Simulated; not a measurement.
The uranium ion U81+, configuration [Ne] 3s1. Calculated with a radial shooting solver on a logarithmic mesh with Libxc functionals: non-relativistic Kohn-Sham, LB94 model potential, spin-polarised, spherical densities, point nucleus; open shells are filled with parallel spins first (spin-orbit coupling, left out, can overturn this in heavy ions); relativity is left out, which matters for an element this heavy.

Normalised radial functions P(r) = r R(r), r in bohr:

```
   r/bohr * 1s up (the largest magnitude, 7.01, reaches the edge; | marks zero)
 0.000547 |      *
0.0007593 |         *
 0.001046 |            *
 0.001452 |                *
 0.001999 |                      *
 0.002775 |                             *
 0.003821 |                                    *
 0.005305 |                                            *
 0.007364 |                                                   *
  0.01014 |                                                      *
  0.01408 |                                                    *
  0.01939 |                                            *
  0.02691 |                              *
  0.03706 |                *
  0.05145 |     *
  0.07142 |*
  0.09836 *
   0.1365 *
    0.188 *
    0.261 *
   0.3595 *
    0.499 *
```

1s up: eigenvalue -108638 eV, 0 radial nodes, <r> = 0.0164 bohr, 90 % of the charge inside 0.0291 bohr.

The run behind this took 0.07 s on one thread (processor not recorded).
